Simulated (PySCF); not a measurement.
Compound: C6H10OSi.
SMILES: `COC1=CC(C)=C[SiH2]1`

Vertical excitations from PySCF (density fitting, frozen core in the response, grid level 2 and gas phase unless stated; continuum runs use non-equilibrium linear response for the excitations) on a GFN2-xTB geometry. Reference run:

| settings | S1, eV (f) | S2, eV (f) | S3, eV (f) | S4, eV (f) | S5, eV (f) | S6, eV (f) | T1, eV (Tamm–Dancoff) | mean α (au) |
| --- | --- | --- | --- | --- | --- | --- | --- | --- |
| PBE0/def2-SVPD, full TDDFT, 6 singlets | 4.04 (0.082) | 5.26 (0.001) | 5.48 (0.004) | 5.83 (0.000) | 6.08 (0.010) | 6.17 (0.026) | 2.57 | 101.8 |

What do these settings give: PBE0/def2-SVPD, TDA, 6 singlets?

| settings | S1, eV (f) | S2, eV (f) | S3, eV (f) | S4, eV (f) | S5, eV (f) | S6, eV (f) | T1, eV (Tamm–Dancoff) | mean α (au) |
| --- | --- | --- | --- | --- | --- | --- | --- | --- |
| PBE0/def2-SVPD, TDA, 6 singlets | 4.29 (0.118) | 5.27 (0.001) | 5.48 (0.005) | 5.85 (0.000) | 6.08 (0.010) | 6.18 (0.027) | 2.57 | 101.8 |

S1 moves by +0.25 eV; the lowest Tamm–Dancoff root can't lie below the lowest full-response root of a stable reference. States are counted by energy in each run and needn't keep their character from row to row.

Which orbital pairs make up S1 in each run, and how does it sit against the orbital gap?

| settings | S1 configurations (weight) | S1 (eV) | orbital gap (eV) | S1 − gap (eV) |
| --- | --- | --- | --- | --- |
| PBE0/def2-SVPD, full TDDFT, 6 singlets | H→L 0.98 | 4.04 | 4.95 | -0.91 |
| PBE0/def2-SVPD, TDA, 6 singlets | H→L 0.95 | 4.29 | 4.95 | -0.66 |

Shape of the structure used: `[CH3:1][O:2][C:3]1=[CH:4][C:5]([CH3:6])=[CH:7][SiH2:8]1`: C1–O2–C3–C4 0°.

One conformer stands for the species.

Cost: of two timed runs behind this (inputs of 18 atoms), the shorter took 24 s of wall time and the longer 28 s, on one thread of AMD EPYC 9R14. Of these: TDDFT PBE0/def2-SVPD, 28 s. The hosts were shared, so the times are rough.
